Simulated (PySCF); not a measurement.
# Si3GeH10

The system: Si3GeH10, a small molecule; neutral, singlet. The structure, one conformer, was relaxed in the gas phase by PBE0-D3(BJ)/def2-SVP. No frequency run checks that it is a minimum.

SMILES: [SiH3][GeH]([SiH3])[SiH3]

Coordinates in Å:
```
Ge1     0.664   -0.225    0.029
Si2    -0.485   -1.292   -1.764
Si3     0.641    2.132   -0.322
Si4    -0.441   -0.700    2.086
H5      2.123   -0.727    0.091
H6     -0.518   -2.774   -1.565
H7     -1.890   -0.782   -1.807
H8      0.176   -0.992   -3.071
H9      1.352    2.835    0.790
H10     1.295    2.486   -1.619
H11    -0.779    2.599   -0.358
H12    -0.467   -2.170    2.355
H13     0.254   -0.011    3.216
H14    -1.847   -0.199    2.006
```

Shieldings: GIAO PBE0/pcSseg-1. Shifts are against computed references at the same level: H TMS (σ 31.27 ppm), Si TMS (σ 352.0 ppm). Core levels by delta-SCF with SCAN, pcX-2 on the ionised atom and pcseg-1 elsewhere, spin-free X2C (2p3/2 is the spin-free 2p value less a third of a first-order spin-orbit splitting); from the vacuum level, for chosen atoms.

(1) Give the NMR and core-level values of the distinct atoms.

(2) By CAM-B3LYP/def2-SVPD (TDDFT singlets, Tamm-Dancoff triplets, ionisation by delta-SCF), where does absorption start, and what does vertical ionisation take?

## Answers

(1) 
```
      atoms   bonded to  σ (ppm)  δ (ppm)  core level (eV)
        Ge1  3 Si + 1 H   1751.4        -                -
Si2 Si3 Si4  1 Ge + 3 H    448.3    -96.3     2p3/2 106.44
         H5        1 Ge    28.16     3.11                -
   H6 H7 H8        1 Si    27.51     3.76                -
 H9 H10 H11        1 Si    27.51     3.76                -
H12 H13 H14        1 Si    27.51     3.76                -
```

Values are those of this one static structure, with the three H of a rotating XH3 group averaged; atoms that internal rotation interchanges would show their mean in an NMR spectrum.

(2) The first singlet with intensity lies at 6.92 eV (f 0.006); what lies below it is dark. The lowest singlet lies at 6.74 eV (f 0.000), the strongest of the first 6 at 6.95 eV (f 0.111), the lowest triplet at 6.07 eV; vertical ionisation takes 9.68 eV.

Shieldings and excitations lack spin-orbit coupling, which matters at and next to atoms heavier than Zn.

Timing: 3 timed runs behind this (inputs of 14 atoms) took 11 s to 2.9 min of wall time each, on one thread of Intel Xeon Platinum 8259CL. Among them: PBE0/pcSseg-1 NMR shielding, 27 s; TDDFT CAM-B3LYP/def2-SVPD, 2.9 min. Each time covers all that its run computed. The hosts were shared, so the times are rough.
